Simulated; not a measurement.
C$_{2}$H$_{10}$BN, charge +1, doublet, geometry from GFN2-xTB (a state made from the parent by changing its charge; the spin is typed, not shown lowest); BLYP/STO-3G.

The program was given this input:
Input:
```yaml
crystal:
  periodic: [false, false, false]
  atoms:
    - {symbol: B, position_ang: [1.27329381, 0.22289074, 0.81564376]}
    - {symbol: H, position_ang: [1.85310772, -0.71809117, 1.21289129]}
    - {symbol: H, position_ang: [1.95873847, 0.84540430, 0.03884149]}
    - {symbol: H, position_ang: [1.21768215, 1.24384382, 1.45714512]}
    - {symbol: C, position_ang: [-0.02546032, -1.08672948, -0.87067591]}
    - {symbol: N, position_ang: [-0.14078104, -0.15794898, 0.27480478]}
    - {symbol: C, position_ang: [-0.99920290, 0.98803570, -0.08092066]}
    - {symbol: H, position_ang: [-1.01248517, -1.40664584, -1.20433416]}
    - {symbol: H, position_ang: [0.47539014, -0.58970878, -1.69931072]}
    - {symbol: H, position_ang: [0.55094220, -1.96584426, -0.59151876]}
    - {symbol: H, position_ang: [-0.61907518, -0.67330121, 1.01956030]}
    - {symbol: H, position_ang: [-1.97457455, 0.64664234, -0.42664603]}
    - {symbol: H, position_ang: [-0.53486279, 1.56473490, -0.87874997]}
    - {symbol: H, position_ang: [-1.14788538, 1.63631765, 0.77984863]}
basis:
  gaussian:
    orbitals: STO-3G
    symmetry_tolerance_ang: 0.01
hamiltonian:
  xc: blyp
total_charge: 1
magnetization: {spin_polarized: true, initial_magnetization: 1}
```

Output, abridged:

```
Functional definition: BLYP
421 factors; integrals over basis functions are off by at most 6.4e-5 eV
mean field evaluation 1: about -4338.0033 eV, gradient 8.5e0 eV
mean field evaluation 2: about -4337.8275 eV, gradient 1.0e1 eV
mean field evaluation 4: about -4338.4676 eV, gradient 5.2e-1 eV
mean field evaluation 8: about -4338.3344 eV, gradient 1.4e-2 eV
mean field evaluation 16: about -4336.8194 eV, gradient 3.2e0 eV
mean field -4338.33443192 eV, -159.4308497443 hartree, gradient 6.3e-5 eV, S^2 0.751873; 1 other end points of the search recorded, 0 dependent functions left out
reference -4338.33470553 eV, -159.4308597992 hartree; 17, 16 occupied and 13, 14 virtual orbitals, 421 factors
Total energy: -4338.33470553 eV, -159.4308597992 hartree
```
